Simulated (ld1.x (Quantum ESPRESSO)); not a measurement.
# Plane-wave convergence, ultrasoft potential for Ge (Z = 32)

```json
{
  "Element": "germanium (Ge)",
  "Generator": "ld1.x (Quantum ESPRESSO) 7.5",
  "Type": "ultrasoft",
  "Functional": "PBE",
  "Relativity": "scalar-relativistic",
  "Frozen core": "[Ar]",
  "Valence charge": "14",
  "Reference configuration": "3d10 4s2 4p2",
  "Partial waves": "4s (bound): rcut 1.50, rcutus 1.90 bohr; 4s channel at 0.7 Ry: rcut 1.50, rcutus 1.90 bohr; 4p (bound): rcut 1.30, rcutus 1.55 bohr; 4p channel at 0.15 Ry: rcut 1.30, rcutus 1.55 bohr; 3d (bound): rcut 0.95, rcutus 1.30 bohr; 3d channel at -0.55 Ry: rcut 0.95, rcutus 1.30 bohr",
  "Local potential": "all-electron potential smoothed inside 1.85 bohr (lloc = -1)",
  "Core correction": "none",
  "Augmentation charge": "PSQ, radius 0.85 bohr"
}
```

The pseudo-atom Hamiltonian at the reference potential is diagonalised in spherical Bessel functions j_l(qr) that vanish at 20 bohr, with q² up to the cutoff. All-electron valence levels (Ry): 4s -0.8622, 4p -0.2863, 3d -2.1543.

**Question.** How do the lowest levels (Ry) of each channel move with the cutoff, and are there ghosts?

**Answer.**

| cutoff (Ry) | s #1 | p #1 | p #2 | p #3 | d #1 | f #1 | f #2 | Σ f·Δε (mRy) |
| --- | --- | --- | --- | --- | --- | --- | --- | --- |
| 8 | -0.8614 | -0.2845 | 0.0238 | 0.1226 | 0.0403 | 0.1080 | 0.2313 | 21952.0 |
| 18 | -0.8623 | -0.2861 | 0.0238 | 0.1225 | -1.1923 | 0.1080 | 0.2313 | 9621.0 |
| 40 | -0.8624 | -1.0638 | -0.2864 | 0.0238 | -2.0962 | 0.1080 | 0.2313 | 581.5 |
| 60 | -0.8624 | -1.0968 | -0.2864 | 0.0238 | -2.1520 | 0.1080 | 0.2313 | 23.8 |
| 110 | -0.8624 | -1.1179 | -0.2864 | 0.0238 | -2.1542 | 0.1080 | 0.2313 | 1.3 |
| 180 | -0.8624 | -1.1199 | -0.2864 | 0.0238 | -2.1543 | 0.1080 | 0.2313 | 0.2 |
| 400 | -0.8624 | -1.1209 | -0.2864 | 0.0238 | -2.1543 | 0.1080 | 0.2313 | 0.0 |

Result: ghost state, extra bound levels that the all-electron valence spectrum of the same l lacks: p at -15.3 eV (a true bound ghost makes a file unfit for plane-wave use); 10 mRy is reached at 90 Ry and 1 mRy at 140 Ry.

Test run stopped at test 3 of 7 (negative rho).

The run behind this took 1.8 s of wall time on one thread (processor not recorded).
